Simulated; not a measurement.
SiH2Me(nBu) (C₅H₁₄Si), 20 atoms. Hardware: 4 threads of Intel Xeon on a shared host.

Correlated methods freeze 10 core orbitals.

Problem. How many basis functions does each of these runs have, and roughly what does it cost? PBE0-D4/def2-TZVP, charge 0 triplet at the geometry of the charge 0 singlet, energy; PBE-D4/def2-TZVP, charge 1 doublet at the geometry of the charge 0 singlet, energy, from earlier orbitals; PBE-D4/def2-TZVP, charge 0 singlet, energy, from earlier orbitals; r2SCAN-D4/def2-TZVP, charge 0 singlet, energy and forces, from earlier orbitals; LDA (SPW92)/def2-TZVP, charge 1 doublet at the geometry of the charge 0 singlet, energy, from earlier orbitals; CCSD(T)/def2-SVP, charge 0 singlet, energy, from earlier orbitals; CCSD(T)/def2-SVP, charge 1 doublet at the geometry of the charge 0 singlet, energy, from earlier orbitals; B2PLYP/def2-TZVP, charge 0 singlet, energy, from earlier orbitals; PBE0-D4/def2-TZVPD, charge -1 doublet at the geometry of the charge 0 singlet, energy; PBE-D4/def2-SVP, charge 0 singlet, relaxation, 6 steps; PBE-D4/def2-TZVPD, charge -1 doublet at the geometry of the charge 0 singlet, energy, from earlier orbitals; HF/STO-3G, charge 0 singlet, energy.

Solution. Other jobs shared the machine, so times can vary by a factor of up to 3. A dash marks memory too small to be measured apart from the calling script's.

```json
{"run": "HF/STO-3G, charge 0 singlet, energy", "functions": "48", "fitting or Cholesky vectors": "650", "wall time": "0.61 s", "peak host memory (GiB)": "–"}
{"run": "PBE-D4/def2-TZVP, charge 0 singlet, energy, from earlier orbitals", "functions": "276", "fitting or Cholesky vectors": "1768", "wall time": "6 s", "peak host memory (GiB)": "–"}
{"run": "r2SCAN-D4/def2-TZVP, charge 0 singlet, energy and forces, from earlier orbitals", "functions": "276", "fitting or Cholesky vectors": "1768", "wall time": "12 s", "peak host memory (GiB)": "–"}
{"run": "LDA (SPW92)/def2-TZVP, charge 1 doublet at the geometry of the charge 0 singlet, energy, from earlier orbitals", "functions": "276", "fitting or Cholesky vectors": "1768", "wall time": "14 s", "peak host memory (GiB)": "–"}
{"run": "B2PLYP/def2-TZVP, charge 0 singlet, energy, from earlier orbitals", "functions": "276", "fitting or Cholesky vectors": "1908", "wall time": "16 s", "peak host memory (GiB)": "0.85"}
{"run": "PBE-D4/def2-SVP, charge 0 singlet, relaxation, 6 steps", "functions": "158", "fitting or Cholesky vectors": "1798", "wall time": "19 s", "peak host memory (GiB)": "–"}
{"run": "PBE-D4/def2-TZVP, charge 1 doublet at the geometry of the charge 0 singlet, energy, from earlier orbitals", "functions": "276", "fitting or Cholesky vectors": "1768", "wall time": "20 s", "peak host memory (GiB)": "–"}
{"run": "PBE-D4/def2-TZVPD, charge -1 doublet at the geometry of the charge 0 singlet, energy, from earlier orbitals", "functions": "354", "fitting or Cholesky vectors": "1859", "wall time": "33 s", "peak host memory (GiB)": "0.75"}
{"run": "CCSD(T)/def2-SVP, charge 0 singlet, energy, from earlier orbitals", "functions": "158", "fitting or Cholesky vectors": "1632", "wall time": "52 s", "peak host memory (GiB)": "1.6"}
{"run": "PBE0-D4/def2-TZVP, charge 0 triplet at the geometry of the charge 0 singlet, energy", "functions": "276", "fitting or Cholesky vectors": "1784", "wall time": "65 s", "peak host memory (GiB)": "1.6"}
{"run": "PBE0-D4/def2-TZVPD, charge -1 doublet at the geometry of the charge 0 singlet, energy", "functions": "354", "fitting or Cholesky vectors": "1880", "wall time": "3.4 min", "peak host memory (GiB)": "1.6"}
{"run": "CCSD(T)/def2-SVP, charge 1 doublet at the geometry of the charge 0 singlet, energy, from earlier orbitals", "functions": "158", "fitting or Cholesky vectors": "1632", "wall time": "4.6 min", "peak host memory (GiB)": "4"}
```
